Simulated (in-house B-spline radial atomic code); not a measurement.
Ionisation energies along the 109-electron series, configuration 1s2 2s2 2p6 3s2 3p6 3d10 4s2 4p6 4d10 4f14 5s2 5p6 5d10 5f14 6s2 6p6 6d3/2(4) 6d5/2(3) 7s2, as differences of self-consistent energies. Dirac energy differences include first-order Breit, QED and recoil terms. NIST's values go from ground level to ground level; the uncertainty of those that are theory runs from under 0.1 % in few-electron ions to several per cent in heavy many-electron ones. Computed with a B-spline radial code for spherical atoms: Dirac-Hartree-Fock, jj configuration that fills j = l - 1/2 first, finite nuclei.

For ions that NIST doesn't list, the configuration is carried over from the isoelectronic series.

A number in brackets counts the electrons of a j subshell.

```csv
ion,configuration after,ionisation energy (eV),IE/(q+1)² (eV),-ε less Coulomb ΔSCF (eV),Breit and QED recoil part (eV)
Mt,[Rn] 5f14 6d3/2(4) 6d5/2(2) 7s2,7.80,7.7973,1.3261,0.045301
Ds+,[Rn] 5f14 6d3/2(4) 6d5/2(2) 7s2,?,?,?,?
Rg2+,[Rn] 5f14 6d3/2(4) 6d5/2(2) 7s2,31.65,3.5168,-,0.049411
Cn3+,[Rn] 5f14 6d3/2(4) 6d5/2(2) 7s2,45.78,2.8611,-,0.048641
Fl5+,[Rn] 5f14 6d3/2(4) 6d5/2(2) 7s2,?,?,?,?
Mc6+,[Rn] 5f14 6d3/2(4) 6d5/2(2) 7s2,95.29,1.9448,-,0.038485
Lv7+,[Rn] 5f14 6d3/2(4) 6d5/2(2) 7s2,113.95,1.7805,-,0.032796
Ts8+,[Rn] 5f14 6d3/2(4) 6d5/2(2) 7s2,133.60,1.6494,-,0.02602
Og9+,[Rn] 5f14 6d3/2(4) 6d5/2(2) 7s2,154.23,1.5423,-,0.018164
```

Fill in the row of Ds+.

ionisation energy (eV): 18.91; IE/(q+1)² (eV): 4.7282; -ε less Coulomb ΔSCF (eV): 0.76979; Breit and QED recoil part (eV): 0.048509.

Fill in the row of Fl5+.

ionisation energy (eV): 77.68; IE/(q+1)² (eV): 2.1577; Breit and QED recoil part (eV): 0.043054.

Run times: 18 timed runs behind this needed 1.5 to 2.2 s of wall time each (median 1.9 s), on one thread (processor not recorded).
